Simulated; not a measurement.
Reactions of C₃H₁₁BSi (`CCBC[SiH3]`).

Computed with an electronic-structure code on PBE0-D4/def2-TZVP structures; ΔE is electronic, products minus reactants. CCSD(T)/CBS is the MP2 limit (def2-TZVPP, def2-QZVPP) plus CCSD(T) − MP2 in def2-TZVPP, frozen cores. This one scheme is used for every species. DFT in def2-TZVPP. For As, Se outer-core shells are correlated without core-valence functions, which leaves a few kJ/mol of doubt a bond. Scalar relativity is left out up to krypton. Each species was taken in one conformer, which may not be the lowest.

```json
{"reaction": "`CCBC[SiH3]` + H–F → `FBC[SiH3]` + ethane", "CCSD(T)/CBS(def2) (kJ/mol)": "-142"}
{"reaction": "`CCBC[SiH3]` + `[SiH3]C[AsH2]` → `[SiH3]CB[AsH2]` + `CCC[SiH3]`", "CCSD(T)/CBS(def2) (kJ/mol)": "-4"}
{"reaction": "`CCBC[SiH3]` + `OC1[SiH2]S1` → `[SiH3]OC1[SiH2]S1` + `CBCC`", "CCSD(T)/CBS(def2) (kJ/mol)": "?"}
{"reaction": "`CCBC[SiH3]` + `CCN` → `CCBCN` + `CC[SiH3]`", "CCSD(T)/CBS(def2) (kJ/mol)": "37"}
{"reaction": "`CCBC[SiH3]` + H₂Se → `CCB[SeH]` + `C[SiH3]`", "CCSD(T)/CBS(def2) (kJ/mol)": "?"}
{"reaction": "`CCBC[SiH3]` + `BS[SiH3]` → `CCBS[SiH3]` + `BC[SiH3]`", "CCSD(T)/CBS(def2) (kJ/mol)": "2"}
```

Problem. Fill in the missing values. (Estimate.)

Solution. The calculation gave: `CCBC[SiH3]` + `OC1[SiH2]S1` → `[SiH3]OC1[SiH2]S1` + `CBCC`: -67.2 kJ/mol; `CCBC[SiH3]` + H₂Se → `CCB[SeH]` + `C[SiH3]`: -72.4 kJ/mol.

Largest T1 diagnostic: 0.014, for `BS[SiH3]`.

Wall times of runs on species here (2 to 16 atoms): PBE0-D4/def2-TZVPP single point (19 runs), 0.15 to 5.5 s each; PBE0-D4/def2-TZVP vibrational analysis (16 runs), 1.2 s to 5.3 min each. They ran on 2 to 4 threads of various AMD EPYC, Arm Neoverse and Intel Xeon processors (where recorded). Some hosts were shared, so the times are rough. The program was a development build.
